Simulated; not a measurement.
Reactions of CH$_{3}$F$_{2}$In, SMILES `F[CH2][InH][F]`.

Computed with an electronic-structure code on PBE0-D4/def2-TZVP structures; ΔE is electronic, products minus reactants. CCSD(T)/CBS adds triple-zeta CCSD(T) − MP2 to the extrapolated MP2 energy (def2 sets, frozen cores). This one scheme is used for every species, atoms too. Functionals use def2-TZVPP. Open shells (•) are unrestricted, without spin–orbit coupling. Spin–orbit coupling would lower the free atoms: a little for C, F; strongly for In. def2 core potentials past Kr. Bonds to In are less sure, by a few kJ/mol each and by 10 to 20 or more in all where they break to atoms, as the def2 sets lack core-valence functions. One conformer a species, not always the lowest.

```csv
reaction,ωB97M-V (kJ/mol),PBE0-D4 (kJ/mol),B2PLYP (kJ/mol)
`F[CH2][InH][F]` + H₂ → `[F][InH2]` + fluoromethane,-56,-56,-57
`F[CH2][InH][F]` → C• + 2 F• + 3 H• + In•,2183,2162,2144
`F[CH2][InH][F]` + H₂S → `[F][InH][SH]` + fluoromethane,-126,-129,-129
`F[CH2][InH][F]` + CH₄ → `C[CH2][InH][F]` + H–F,-49,-53,-48
`F[CH2][InH][F]` + `CC(C)N` → `CC(C)[NH][InH][F]` + fluoromethane,-47,-45,-50
`F[CH2][InH][F]` + HCl → `[F][InH][Cl]` + fluoromethane,-149,-148,-152
`F[CH2][InH][F]` → `[CH2]` (triplet) + `[F][InH][F]`,296,294,282
`F[CH2][InH][F]` + SiH₄ → `F[CH2][InH][SiH3]` + H–F,55,41,62
`F[CH2][InH][F]` → `F[CH](F)[InH2]`,132,132,143
`F[CH2][InH][F]` + CH₄ → `[CH3][InH][CH2]F` + H–F,107,103,114
```

(1) Give the CCSD(T)/CBS values in the same order. (Estimate.)

Largest T1 diagnostic: 0.017, for `[F][InH][F]`.

Results:

(1) The calculation gave: -53, 2190, -129, -65, -59, -150, 286, 51, 148, 102 kJ/mol.

Wall times of runs on species here (2 to 15 atoms): PBE0-D4/def2-TZVPP single point (19 runs), 0.05 to 4.5 s each on 2 to 4 threads, plus one NVIDIA H100 GPU for one of the runs; PBE0-D4/def2-TZVP vibrational analysis (16 runs), 0.15 s to 2.1 min each on 2 to 4 threads. They ran on various AMD EPYC and Arm Neoverse processors (where recorded). Some hosts and some GPUs were shared, and the program was a development build.
